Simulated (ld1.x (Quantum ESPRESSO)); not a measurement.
# Pseudopotential generation for hafnium: TM, PBEsol, scalar-relativistic.

ld1.x (Quantum ESPRESSO) 7.5 input, shortened:

```
&input
   title='Hf', zed=72., rel=1, dft='PBESOL', iswitch=3,
   config='[Xe] 4f14 5d2 6s1 6p1'
 /
 &inputp
   pseudotype=2, tm=.true., lloc=2,
   nlcc=.true., rcore=1.05
 /
3
5S  1  0   2.00   0.00  1.60  1.60  0.0
5P  2  1   6.00   0.00  1.50  1.50  0.0
5D  3  2   2.00   0.00  2.10  2.10  0.0
 &test
   configts(1)='5s2 5p6 5d2 6s1 6p1'
 /
```

Occupied shells without a wave of their own: 6p, 6s. They enter only through the test configuration that unscreens the potential, and ld1.x also counts them in the model core charge.

All-electron outer shells of the reference configuration (PBEsol, scalar-relativistic, ld1.x):

```csv
shell,level (eV),outermost node (bohr),outermost maximum (bohr)
4d,-207.99,0.23,0.47
5s,-68.53,0.55,1.01
5p,-37.07,0.60,1.16
4f,-18.34,–,0.45
6s,-6.03,1.36,2.85
5d,-3.91,0.67,1.67
6p,-2.06,1.65,3.95
```

Question: Is a potential produced?

Answer: No. ld1.x (Quantum ESPRESSO) 7.5 stopped with "run_pseudo: Errors in PS-KS equation": the pseudo-atom solver did not find the valence states with the expected number of nodes, which is the usual sign of a ghost state. Before that it printed "Warning: n=3, l=1 expected 1 nodes, found 2".

The run behind this lasted 1.3 s of wall time on one thread (processor not recorded).
